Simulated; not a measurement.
Values are calculated unless marked as measured or tabulated.
All-electron atom: Sg III in [Rn] 5f14 6d3 7s1. Level of theory: Dirac Kohn-Sham, Slater X-alpha with alpha = 0.853, spin-unpolarised, spherical densities, point nucleus; open shells are shared between the two j in proportion to 2j + 1 (a radial shooting solver on a logarithmic mesh with Libxc functionals).

Radial electron density D(r) = 4 pi r^2 rho(r):

r (bohr),D(r) (e/bohr)
0.0007543,39.97
0.00103,55.90
0.001397,75.90
0.001908,100.9
0.002606,128.9
0.003561,156.1
0.004826,175.9
0.006593,182.8
0.009007,173.8
0.01221,158.8
0.01668,157.7
0.02278,183.4
0.03088,210.9
0.04218,200.7
0.05763,175.2
0.07873,198.3
0.1067,208.8
0.1458,154.3
0.1991,155.8
0.2699,149.2
0.3687,78.41
0.5037,63.56
0.6826,53.91
0.9326,30.80
1.274,15.57
1.741,6.417
2.359,2.385
3.223,0.6957
4.403,0.09941
5.967,0.004893

D(r) has 5 maxima, at r = 0.00644, 0.0337, 0.0962, 0.230, 0.528 bohr, and minima at 0.0146, 0.0590, 0.167, 0.461 bohr, inside which lie 2.18, 10.63, 30.33, 63.65 electrons.

Cost: the calculation behind this took 0.29 s of wall time on one thread (processor not recorded).
